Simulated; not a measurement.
Reaction (cleavage of the Si–Si bond): `C=C1C[SiH]1[SiH3]` + `NC(O)=S` → `OC(=S)N[SiH3]` + `C=C1C[SiH2]1`

Gas-phase electronic energies from the program, PBE0-D4/def2-TZVP geometries. CCSD(T)/CBS adds triple-zeta CCSD(T) − MP2 to the extrapolated MP2 energy (def2 sets, frozen cores). DFT in def2-TZVPP. Each species was taken in one conformer, which may not be the lowest.

`C=C1C[SiH]1[SiH3]`:

Cartesian coordinates in Å:
```
C 2.093 0.267 1.128
C 0.971 0.540 0.489
C -0.266 1.351 0.726
Si -0.213 0.393 -0.894
Si -1.471 -1.550 -1.067
H 2.844 -0.389 0.701
H 2.310 0.691 2.107
H -0.155 2.433 0.686
H -0.933 1.024 1.522
H 0.056 1.172 -2.128
H -2.792 -1.281 -1.696
H -0.763 -2.575 -1.880
H -1.682 -2.075 0.307
```

`NC(O)=S`:

```xyz
7

N    -0.565   -0.838    0.260
C    -0.010    0.331   -0.065
O     1.308    0.203   -0.252
S    -0.809    1.763   -0.225
H    -1.552   -0.875    0.427
H    -0.003   -1.668    0.337
H     1.630    1.085   -0.482
```

`OC(=S)N[SiH3]`:

```xyz
10

O     0.980   -0.797    1.953
C     0.741   -0.076    0.856
S     1.692    1.178    0.359
N    -0.353   -0.475    0.195
Si   -0.859    0.336   -1.284
H     1.781   -0.435    2.353
H    -0.857   -1.255    0.594
H    -2.084   -0.423   -1.655
H     0.161    0.196   -2.345
H    -1.202    1.751   -1.027
```

`C=C1C[SiH2]1`:

Cartesian coordinates in Å:
```
C 0.143 -0.521 1.687
C -0.019 -0.105 0.444
C 0.746 -0.193 -0.852
Si -0.877 0.730 -0.923
H 1.020 -1.089 1.990
H -0.595 -0.310 2.455
H 0.820 -1.177 -1.311
H 1.679 0.365 -0.909
H -0.869 2.206 -1.014
H -2.048 0.094 -1.566
```

CCSD(T)/CBS gives -45.1 kJ/mol.

(1) Another level gave -34.8 kJ/mol. Which?
A. MP2/def2-TZVPP
B. r2SCAN-D4/def2-TZVPP
C. PBE/def2-TZVPP
D. CCSD/def2-TZVPP

Largest T1 diagnostic among the species: 0.016.

Answers

(1) B. r2SCAN-D4 -34.8, CCSD/def2-TZVPP -45.9, MP2/def2-TZVPP -51.1, PBE -22.8 kJ/mol.

From PBE to PBE0 (25 % exact exchange), in def2-TZVPP and without D4, ΔE moves by −5.1 kJ/mol.

CCSD(T)/CBS has its own doubt, a few kJ/mol and more with outer-core shells, so smaller differences from it don't rank the levels.

Wall times of runs on species here (7 to 13 atoms): PBE0-D4/def2-TZVPP single point (4 runs), 2.1 to 2.9 s each; r2SCAN-D4/def2-TZVPP single point (4 runs), 2.8 to 5.5 s each; PBE0-D4/def2-TZVP relaxation (4 runs), 21 to 27 s each; CCSD(T)/def2-TZVPP single point (4 runs), 47 s to 2.2 min each; PBE0-D4/def2-TZVP vibrational analysis (3 runs), 78 s to 2.2 min each. They ran on 2 to 4 threads of Arm Neoverse V1 or Arm Neoverse V2 (where recorded). Some hosts were shared with other jobs. The program was a development build.
